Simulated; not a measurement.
`CN1C(=O)C=CC1=O`, relaxed with RKS PBE0-D4/def2-TZVP in the Gaussian-basis code of the program from a PBE-D4/def2-SVP geometry. The force threshold is 0.005 eV/Å; the program also tests the step.

Total charge 0; spin multiplicity 1.

Start:

```xyz
13

C    -0.835   -0.988    1.406
N    -0.203   -0.240    0.342
C    -0.386   -0.493   -1.027
O    -1.083   -1.375   -1.498
C     0.454    0.527   -1.751
C     1.072    1.303   -0.839
C     0.676    0.837    0.538
O     1.031    1.274    1.619
H    -1.813   -0.546    1.692
H    -0.172   -0.978    2.292
H    -1.006   -2.025    1.061
H     0.502    0.563   -2.847
H     1.763    2.143   -0.988
```

```
step  energy (eV)  largest force (eV/Å)  largest move (Å)
   1  -10842.7058                 1.440             0.000
   2  -10842.7879                 0.228             0.026
   3  -10842.7932                 0.061             0.010
   4  -10842.7933                 0.018             0.001
   5  -10842.7933                 0.009             0.001
   6  -10842.7933                 0.003             0.001
```

End:

```xyz
13

C    -0.829   -0.982    1.397
N    -0.201   -0.238    0.339
C    -0.381   -0.485   -1.012
O    -1.072   -1.350   -1.482
C     0.454    0.524   -1.734
C     1.063    1.288   -0.835
C     0.665    0.826    0.530
O     1.014    1.265    1.594
H    -1.791   -0.544    1.675
H    -0.173   -0.974    2.267
H    -0.992   -2.004    1.057
H     0.502    0.559   -2.812
H     1.743    2.114   -0.982
```

It took 17 s on 2 threads of an AMD EPYC 7R13 on a shared host and a share of an NVIDIA H100 80 GB, with 0.88 GiB of host memory at the peak.
